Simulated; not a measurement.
System: C$_{3}$H$_{3}$F, charge 0, singlet. C3H3F (1-fluoropropa-1,2-diene, SMILES C(F)=C=C).
B3LYP-D3(BJ)/def2-TZVP minimum from the program:
```xyz
7

C     -1.8617    -0.2337    -0.0659
C     -0.5626    -0.2506    -0.1046
C      0.7338    -0.3047    -0.1606
F      1.5217     0.7013     0.2939
H     -2.4482     0.1702    -0.8849
H     -2.4086    -0.6172     0.7893
H      1.3043    -1.1309    -0.5626
```
Charge 0, spin multiplicity 1.

Atomisation energy term by term, kcal/mol (programs: the program). Open shells are spin-unrestricted; no spin-orbit coupling. Correlated methods leave the cores frozen. Rows without X2C or -DK are non-relativistic. CBS(X,Y): correlation extrapolated as X^-3, Hartree-Fock from the larger set (Q,5: extrapolated as (X+1)exp(-9√X)). A bracket is a step between two methods taken in the basis named. '+ core + X2C': CCSD(T) terms for core correlation (cc-pwCVTZ) and scalar relativity (cc-pVTZ-DK). For partners of very few electrons the exact lower level stands in for a higher one. The restricted determinant of C3H3F (C=C=CF, singlet) is unstable towards broken spin symmetry in at least one set run.

| term | basis | kcal/mol |
|---|---|---|
| Hartree-Fock | CBS(cc-pVQZ,cc-pV5Z) | 506.32 |
| CCSD correlation | CBS(cc-pVQZ,cc-pV5Z) | 181.81 |
| (T) | CBS(cc-pVQZ,cc-pV5Z) | 15.40 |
| CCSDT(Q) - CCSD(T) | cc-pVDZ | 0.87 |
| core correlation | cc-pwCVTZ | 3.54 |
| scalar relativity | X2C, cc-pVTZ-DK | -0.65 |
| minus zero-point energy | B3LYP-D3(BJ)/def2-TZVP, harmonic | -30.36 |
| sum: D0 |  | 676.9 |
